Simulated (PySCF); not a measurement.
An unknown gives this computed stick spectrum. Method: PySCF 2.14.0, density-fitted response routines, TDDFT CAM-B3LYP/def2-SVPD, vertical, gas phase, core orbitals frozen in the response. Geometries: GFN2-xTB, one conformer each.

```csv
state,E (eV),λ (nm),f
S1,3.18,390.4,0.0009
S2,3.56,348.3,0.0000
S3,3.67,338.1,0.0040
S4,4.08,304.0,0.0019
S5,4.49,276.1,0.0019
S6,5.67,218.7,0.041
S7,6.09,203.5,0.0000
S8,6.20,199.9,0.138
```

Triplets computed (Tamm–Dancoff): 2.52, 2.95, 3.06 eV.

Question: Which candidate is it?
A. `COc1nn[nH]c1C`
B. `c1c(C=O)nnnc1`
C. `COC(=O)c1cn[nH]n1`
D. `Cc1nn[nH]c1C`

Answer: B. Its S1, at 3.18 eV, is the lowest among the candidates; the nearest of the others has S1 at 5.45 eV. S1 is HOMO→LUMO (93%). Löwdin shares by element: HOMO nitrogen 85%, carbon 5% or more; LUMO carbon 34% or more, oxygen 17%, nitrogen 15% or more (atoms not listed hold the other 34%). At the same level the other candidates give, for their lowest levels:
- `COC(=O)c1cn[nH]n1`: 5.45 eV (f 0.000); 6.19 eV (f 0.001); 6.42 eV (f 0.275); 6.82 eV (f 0.032); 7.05 eV (f 0.009); T1 4.67 eV; HOMO -9.74, LUMO -0.18 eV
- `Cc1nn[nH]c1C`: 5.71 eV (f 0.009); 6.32 eV (f 0.149); 6.44 eV (f 0.001); 7.24 eV (f 0.000); 7.33 eV (f 0.014); T1 4.32 eV; HOMO -8.26, LUMO 0.99 eV
- `COc1nn[nH]c1C`: 5.81 eV (f 0.018); 5.82 eV (f 0.137); 6.01 eV (f 0.000); 6.65 eV (f 0.007); 7.16 eV (f 0.011); T1 3.93 eV; HOMO -7.70, LUMO 1.06 eV

The values belong to the conformer `[O:1]=[CH:2][c:3]1[cH:4][cH:5][n:6][n:7][n:8]1`: O1–C2–C3–C4 0°.

Run times: 4 timed runs behind this (TDDFT CAM-B3LYP/def2-SVPD; inputs of 11 to 15 atoms) took 37 to 76 s of wall time each, on one thread of Arm Neoverse V1 or Arm Neoverse V2 (where recorded). Some hosts were shared with other jobs.
